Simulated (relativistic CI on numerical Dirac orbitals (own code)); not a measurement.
## Rf XXXVIII: q coefficients and field-shift factors

Calculated at this level of theory: Dirac-Coulomb-Breit CI, orbitals from a KLI potential per configuration, derivatives by finite differences, unscaled Slater integrals, QED left out (own radial code, finite nucleus).

Configuration list (outside the closed core [Kr] 4d10 4f14): 5s2 5p5, 5s 5p6, 5s2 5p4 5d, 5s2 5p4 5f, 5s 5p5 5d, 5s 5p5 5f. Double excitations out of closed p, d and f shells are left out; levels of such configurations are missing from the list, as are those of other unlisted configurations, and high levels can miss mixing partners.

With x = (α/α₀)² − 1 an excitation energy changes as ω = ω₀ + qx; K = 2q/ω₀ is the relative enhancement. Terms are leading LS components, so labels can repeat. The field-shift factor is F = δν/δ⟨r²⟩ for the transition from the lowest level.

Lowest level 5s2 5p5 2P°_3/2.

| Level | ω₀ (cm⁻¹) | q (cm⁻¹) | K | F (GHz/fm²) |
| --- | --- | --- | --- | --- |
| 5s2 5p4 5d 4D_3/2 | 1111283 | 66200 | 0.119 | 129 |
| 5s2 5p4 5d 4D_5/2 | 1130432 | 74710 | 0.132 | 129 |
| 5s2 5p4 5d 4P_1/2 | 1134267 | 76740 | 0.135 | 85.2 |
| 5s2 5p4 5d 2F_7/2 | 1142699 | 67500 | 0.118 | 126 |
| 5s2 5p4 5d 2D_3/2 | 1198507 | 72690 | 0.121 | 131 |
| 5s2 5p5 2P°_1/2 | 1260959 | 1.999e+06 | 3.17 | -2260 |
| 5s2 5p4 5d 2F_7/2 | 1332610 | 289800 | 0.435 | 169 |
| 5s2 5p4 5d 4F_9/2 | 1337760 | 289000 | 0.432 | 168 |
| 5s2 5p4 5d 2P_1/2 | 1368811 | 318900 | 0.466 | -33.4 |
| 5s2 5p4 5d 2D_5/2 | 1424621 | 290700 | 0.408 | 180 |
| 5s2 5p4 5d 2P_3/2 | 1467284 | 301200 | 0.411 | 162 |
| 5s2 5p4 5d 2D_5/2 | 1492434 | 306300 | 0.41 | 145 |
| 5s 5p6 2S_1/2 | 2080539 | 2.175e+06 | 2.09 | -11900 |

At this charge energies of transitions that change n are usually good to better than 1 %, and those within a shell (Δn = 0) to a few per cent.
